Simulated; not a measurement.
Values are calculated unless marked as measured or tabulated.
Q: Ds I, 110 electrons, occupied as [Rn] 5f14 6d9 7s1 (a chosen configuration; the ground configuration is not known). Code: a radial shooting solver on a logarithmic mesh with Libxc functionals. Model: scalar-relativistic Kohn-Sham, SCAN, spin-polarised, spherical densities, finite nucleus; open shells are filled with parallel spins first (spin-orbit coupling, left out, can overturn this in heavy ions); meta-GGA in the generalised Kohn-Sham scheme; Fermi nuclear charge, rms radius 6.05 fm (estimated from 0.836 A^(1/3) + 0.57 fm). Some entries of the table are withheld. Estimate them.

orbital,occ.,eigenvalue (eV),<r^2> (bohr^2)
1s up,1,-183094.1,0.0001500
1s down,1,-183094.1,0.0001500
2s up,1,-36979.64,0.002184
2s down,1,-36979.61,0.002184
2p up,3,-28142.27,0.002232
2p down,3,-28142.24,0.002232
3s up,1,-9873.061,0.01417
3s down,1,-9873.048,0.01417
3p up,3,-7503.478,0.01679
3p down,3,-7503.463,0.01679
3d up,5,-6003.220,0.01432
3d down,5,-6003.193,0.01432
4s up,1,-2793.968,0.06342
4s down,1,-2793.929,0.06342
4p up,3,-2025.541,0.07937
4p down,3,-2025.510,0.07937
4d up,5,-1451.822,0.08575
4d down,5,-1451.780,0.08575
4f up,7,-912.2523,0.07810
4f down,7,-912.2059,0.07810
5s up,1,-706.0411,0.2477
5s down,1,-705.9820,0.2477
5p up,3,-453.1840,0.3286
5p down,3,-453.1513,0.3286
5d up,5,-245.8634,0.4246
5d down,5,-245.8080,0.4244
6s up,1,-117.2882,1.069
6s down,1,-116.9599,1.068
5f up,7,-56.0658,0.6606
5f down,7,-55.9056,0.6586
6p up,3,-52.8205,(1)
6p down,3,-52.3745,(2)
7s up,1,-8.5203,8.019
6d up,5,-6.1881,4.480
6d down,4,-5.4790,4.394

A: 
(1) 6p up <r^2> (bohr^2): 1.709
(2) 6p down <r^2> (bohr^2): 1.713

The calculation behind this needed 0.34 s of wall time on one thread (processor not recorded).
